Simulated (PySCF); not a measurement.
H2S, charge +1, doublet, at a GFN2-xTB geometry (a state made from the parent by changing its charge; the spin is typed, not shown lowest). Base run: DF-SVWN5/aug-cc-pVTZ in PySCF.

PySCF was given this input:
```python
from pyscf import gto, scf, dft
import numpy

mol = gto.M(
    atom='''
S    -0.00036152   -0.00213359    0.10390253
H    -0.03847239    1.00861520   -0.81100328
H     0.04425671   -0.97447779   -0.85143727
''',
    basis='aug-cc-pvtz',
    charge=1,
    spin=1,
    verbose=4,
)
print('smallest overlap eigenvalue', numpy.linalg.eigvalsh(mol.intor('int1e_ovlp'))[0])

mf = dft.UKS(mol)
mf.xc = 'lda,vwn'
mf = mf.density_fit(auxbasis='def2-universal-jkfit')
mf.kernel()
mf.analyze()
```

Each row names what was changed in the base input (with any setting that the change needs). The remove_linear_dep_ rows call `scf.addons.remove_linear_dep_(mf, threshold=t, lindep=t)`, so the trigger `lindep` is set to the same value t as the threshold.

```
change                                            ΔE vs base (mEh)  basis functions  orbitals kept  SCF cycles        outcome
------------------------------------------------  ----------------  ---------------  -------------  ----------  -------------
base                                                         0.000               96             96           8      converged
uncontracted = on (with basis='unc-aug-cc-pvtz')            -7.741              125            125           9      converged
remove_linear_dep_ threshold = 1e-4                          0.000               96             96           8      converged
cart = on                                                   -2.088              109            109           8      converged
remove_linear_dep_ threshold = 1e-8                          0.000               96             96           8      converged
remove_linear_dep_ threshold = 1e-3                              -               96              -          50  not converged
remove_linear_dep_ threshold = 1e-6                          0.000               96             96           8      converged
remove_linear_dep_ threshold = 1e-2                              -               96              -          50  not converged
remove_linear_dep_ threshold = 1e-5                          0.000               96             96           8      converged
```

Open shells are given as the SCF converged; they aren't shown to be the lowest states, and a large step between rows can be another state.
